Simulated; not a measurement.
The numbers below are computed, except where a source is named.
All-electron atom: Np I in [Rn] 5f4 6d1 7s1.5 7p0.5 (fractional occupations, a model configuration). Code: a radial shooting solver on a logarithmic mesh with Libxc functionals. Model: Dirac Kohn-Sham, XLYP, spin-unpolarised, spherical densities, finite nucleus; open shells fill j = l - 1/2 first; Fermi nuclear charge, rms radius 5.7436 fm.

Radial electron density D(r) = 4 pi r^2 rho(r):

```
   r/bohr * D(r) (the largest magnitude, 177, reaches the edge; | marks zero)
0.0006361 |   *
 0.000883 |     *
 0.001226 |         *
 0.001715 |              *
 0.002381 |                    *
 0.003332 |                            *
 0.004625 |                                    *
 0.006421 |                                          *
 0.008985 |                                            *
  0.01247 |                                          *
  0.01745 |                                       *
  0.02423 |                                          *
  0.03363 |                                                    *
  0.04707 |                                                      *
  0.06534 |                                             *
  0.09143 |                                                 *
   0.1269 |                                                    *
   0.1762 |                                    *
   0.2465 |                                    *
   0.3422 |                                  *
   0.4789 |                *
   0.6648 |           *
   0.9229 |       *
    1.291 |   *
    1.793 | *
    2.509 |*
    3.483 *
    4.835 *
    6.765 *
    9.391 *
    13.14 *
```

D(r) has 4 maxima, at r = 0.00863, 0.0414, 0.116, 0.287 bohr, and minima at 0.0177, 0.0731, 0.205 bohr, inside which lie 2.07, 10.89, 30.17 electrons.

The calculation behind this took 0.3 s of wall time on one thread of Arm Neoverse N1. The host was shared with other jobs, which can slow a run.
